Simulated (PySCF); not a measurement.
# How methods differ on the ionisation energy of Ds⁹⁷⁺

Ds⁹⁷⁺ [Ne] 3s2 3p1 (2P) → Ds⁹⁸⁺ [Ne] 3s2 (1S), as a difference of total energies. Computed with PySCF 2.14 in an uncontracted even-tempered set (16 s from 41 bohr⁻², ratio 2.5; 10 p from 54 bohr⁻², ratio 2.5; 4 d from 200 bohr⁻², ratio 2.7; 4 f from 300 bohr⁻², ratio 2.7), with the non-relativistic Hamiltonian (point nucleus). Correlated levels: outer shells: 1s2 frozen; virtual orbitals above 40 to 60 times the deepest correlated orbital energy dropped. The calculations carry no spin-orbit coupling.

```csv
method,ionisation energy (eV)
UHF,15219.7
MP2 (outer shells),15218.9
SCS-MP2 (outer shells),15218.4
CCSD (outer shells),15217.9
CCSD(T) (outer shells),15217.9
```

A first-order spin-orbit estimate (lowest level to lowest level, LS coupling) adds 702.4 eV.

The gap to the reference is mostly relativistic.

First order in ζ underestimates the shift of j = l − 1/2 levels at high Z.

For comparison: 18600 ± 400 eV (theoretical estimate listed by NIST; NIST Atomic Spectra Database, ionization energies).
